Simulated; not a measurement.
Input for the program:
Input:
```yaml
crystal:
  periodic: [false, false, false]
  atoms:
    - {symbol: O, position_ang: [-0.26239492, 1.20792016, -0.01400583]}
    - {symbol: C, position_ang: [-0.41467571, 0.01679901, 0.00061495]}
    - {symbol: N, position_ang: [0.43485650, -0.99377497, 0.01109142]}
    - {symbol: H, position_ang: [0.09501155, -1.93993374, 0.02313653]}
    - {symbol: H, position_ang: [1.44820656, -0.86779678, 0.00758046]}
basis:
  gaussian:
    orbitals: 6-31G*
hamiltonian:
  xc: pbe0
magnetization: {spin_polarized: true, initial_magnetization: 1}
accuracy: high
```

### Question
Estimate the number of basis functions that the program with PBE0/6-31G* returns for this input.

### Answer
49

### Question
Predict the <S^2> from PBE0/6-31G*.

### Answer
0.753

### Question
What is the computed total energy (PBE0/6-31G*)?

### Answer
-169.044418 Ha
